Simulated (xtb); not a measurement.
xtb input:

```bash
xtb mol.xyz --gfn 1 --opt tight --chrg 0 --uhf 0
```
mol.xyz:
```
2

Cl    -0.00000000    -0.00000000    -1.45740920
Br     0.00000000     0.00000000     0.70788447
```

Problem. Which total energy does the run end on?

Solution. -8.11767 Eh (GFN1-xTB).
